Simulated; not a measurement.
The numbers below are computed, except where a source is named.
Cs4+, 51 electrons, occupied as [Kr] 4d9 5s2 5p3 4f1 (not the ground configuration). Code: a radial shooting solver on a logarithmic mesh with Libxc functionals. Model: scalar-relativistic Kohn-Sham, PBE, spin-unpolarised, spherical densities, finite nucleus; Fermi nuclear charge, rms radius 4.8041 fm.

Local quantities along the radius. ELF = 1/(1 + alpha^2) is the electron localisation function; alpha = (tau - tau_W)/tau_unif compares the Pauli kinetic energy density with that of the uniform gas. tau is taken from the large components.

```
   r/bohr * ELF (the largest magnitude, 0.999, reaches the edge; | marks zero)
 0.000915 |                                                      *
  0.00123 |                                                      *
 0.001654 |                                                      *
 0.002224 |                                                      *
  0.00299 |                                                      *
 0.004019 |                                                      *
 0.005404 |                                                      *
 0.007265 |                                                      *
 0.009768 |                                                      *
  0.01313 |                                                     *
  0.01766 |                                                  *
  0.02374 |                                       *
  0.03192 |                     *
  0.04291 |                  *
  0.05769 |                               *
  0.07757 |                                        *
   0.1043 |                                  *
   0.1402 |                 *
   0.1885 |                           *
   0.2534 |                                         *
   0.3407 |                              *
   0.4581 |          *
   0.6159 |                                    *
   0.8281 |                                      *
    1.113 |                 *
    1.497 |                   *
    2.012 |                                 *
    2.706 |                 *
    3.638 |*
    4.891 *
```

On this mesh the ELF has minima near r = 0.037, 0.14, 0.46, 1.3 bohr, which separate the shells, and maxima near 0.078 (0.75), 0.25 (0.76), 0.72 (0.75), 2.0 (0.61).

Cost: the calculation behind this took 0.15 s of wall time on one thread (processor not recorded).
